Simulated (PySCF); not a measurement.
[(E)-2-germylethenyl]germane (C2H8Ge2), SMILES [GeH3]/[CH]=[CH]/[GeH3]. Heavy atoms are numbered as in [GeH3:1]/[CH:2]=[CH:3]/[GeH3:4]. Hydrogens are named by the atom that carries them.

Geometry optimised at PBE0-D3(BJ)/def2-SVP.

Computed with PBE/def2-TZVP in PySCF.

Atomic charges (e), one atom of each kind:

```csv
atom,meta-Löwdin,IAO
Ge1 (GeH3),0.30,0.43
C2 (CH),-0.28,-0.35
H on Ge1,-0.05,-0.07
H on C2,0.12,0.15
```
